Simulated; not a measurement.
Reactions of CH₇AlBFSi, SMILES `[BH2][Al]([CH3])[SiH2]F`.

Program: an electronic-structure code. Geometries: PBE0-D4/def2-TZVP. ΔE: electronic, gas phase. CCSD(T)/CBS adds triple-zeta CCSD(T) − MP2 to the extrapolated MP2 energy (def2 sets, frozen cores). This one scheme is used for every species. Functionals use def2-TZVPP. B3LYP here is the variant with VWN-RPA as its local correlation; programs differ in this. For Ge outer-core shells are correlated without core-valence functions, which leaves a few kJ/mol of doubt a bond. Scalar relativity is left out up to krypton. Each species was taken in one conformer, which may not be the lowest.

```json
{"reaction": "`[BH2][Al]([CH3])[SiH2]F` + `BO` → `BO[SiH2]F` + `[BH2][AlH][CH3]`", "CCSD(T)/CBS(def2) (kcal/mol)": "-25.4"}
{"reaction": "`[BH2][Al]([CH3])[SiH2]F` + `BO` → `BOB` + `[CH3][AlH][SiH2]F`", "CCSD(T)/CBS(def2) (kcal/mol)": "-32.4"}
{"reaction": "`[BH2][Al]([CH3])[SiH2]F` + H₂O → `[CH3][Al]([OH])[SiH2]F` + BH₃", "CCSD(T)/CBS(def2) (kcal/mol)": "-39.8"}
{"reaction": "`[BH2][Al]([CH3])[SiH2]F` + `N[SiH](O)O` → `O[SiH](O)N[SiH2]F` + `[BH2][AlH][CH3]`", "CCSD(T)/CBS(def2) (kcal/mol)": "-20.1"}
{"reaction": "`[BH2][Al]([CH3])[SiH2]F` + `OCC#CF` → `BCC#CF` + `[CH3][Al]([OH])[SiH2]F`", "CCSD(T)/CBS(def2) (kcal/mol)": "?"}
{"reaction": "`[BH2][Al]([CH3])[SiH2]F` + `C=C(F)Cl` → `[CH3][AlH][SiH2]F` + `B/C=C(\\F)Cl`", "CCSD(T)/CBS(def2) (kcal/mol)": "-15.3"}
{"reaction": "`[BH2][Al]([CH3])[SiH2]F` + `N[CH](O)[GeH3]` → `[CH3][Al]([NH2])[SiH2]F` + `B[CH](O)[GeH3]`", "CCSD(T)/CBS(def2) (kcal/mol)": "?"}
{"reaction": "`[BH2][Al]([CH3])[SiH2]F` + `C=C([SiH3])S` → `BSC(=C)[SiH3]` + `[CH3][AlH][SiH2]F`", "CCSD(T)/CBS(def2) (kcal/mol)": "-32.4"}
{"reaction": "`[BH2][Al]([CH3])[SiH2]F` + `N[Si](F)(Cl)Cl` → `F[SiH2]N[Si](F)(Cl)Cl` + `[BH2][AlH][CH3]`", "CCSD(T)/CBS(def2) (kcal/mol)": "?"}
{"reaction": "`[BH2][Al]([CH3])[SiH2]F` + `C#CNC` → `C#CN(C)[SiH2]F` + `[BH2][AlH][CH3]`", "CCSD(T)/CBS(def2) (kcal/mol)": "-18.3"}
```

(1) Fill in the missing values. (Best estimate.)

Largest T1 diagnostic: 0.014, for `BSC(=C)[SiH3]`.

Results:

(1) The program gave: `[BH2][Al]([CH3])[SiH2]F` + `OCC#CF` → `BCC#CF` + `[CH3][Al]([OH])[SiH2]F`: -65.4 kcal/mol; `[BH2][Al]([CH3])[SiH2]F` + `N[CH](O)[GeH3]` → `[CH3][Al]([NH2])[SiH2]F` + `B[CH](O)[GeH3]`: -52.6 kcal/mol; `[BH2][Al]([CH3])[SiH2]F` + `N[Si](F)(Cl)Cl` → `F[SiH2]N[Si](F)(Cl)Cl` + `[BH2][AlH][CH3]`: -18.4 kcal/mol.

Wall times of runs on species here (3 to 12 atoms): PBE0-D4/def2-TZVPP single point (24 runs), 0.2 to 14 s each on 2 to 4 threads, plus one NVIDIA H100 GPU for one of the runs; PBE0-D4/def2-TZVP relaxation (24 runs), 0.8 to 91 s each on 2 to 4 threads, plus one NVIDIA H100 GPU for 2 of the runs; CCSD(T)/def2-TZVPP single point (24 runs), 0.3 s to 4.9 min each on 2 to 4 threads, plus one NVIDIA H100 GPU for 3 of the runs; PBE0-D4/def2-TZVP vibrational analysis (19 runs), 0.8 s to 2.9 min each on 2 to 4 threads, plus one NVIDIA H100 GPU for one of the runs. They ran on various AMD EPYC, Arm Neoverse and Intel Xeon processors (where recorded). Some hosts and some GPUs were shared, and the program was a development build.
